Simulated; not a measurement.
Question: Method: scalar-relativistic Kohn-Sham, exchange-only LDA, spin-polarised, spherical densities, finite nucleus; open shells are filled with parallel spins first; Fermi nuclear charge, rms radius of each element as measured or else 0.836 A^(1/3) + 0.57 fm; computed with a radial shooting solver on a logarithmic mesh with Libxc functionals. Response by self-consistent Sternheimer equations with the Hartree and adiabatic exchange-only LDA kernel, the relativistic mass of each level held fixed and spin-orbit coupling left out. For heavy and open-shell atoms this level of theory can miss by tens of per cent. Estimate the static dipole polarisabilities of K ([Ar] 4s1) and Sc2+ ([Ar] 3d1) and the C6 coefficients of the three pairs.

Answer: alpha = 292.5 and 5.657 bohr^3; C6 = 3930 (K-K), 147.8 (K-Sc2+), 16.33 (Sc2+-Sc2+) hartree bohr^6.

Run times: two timed runs behind this took 1.2 s of wall time each, on one thread (processor not recorded).
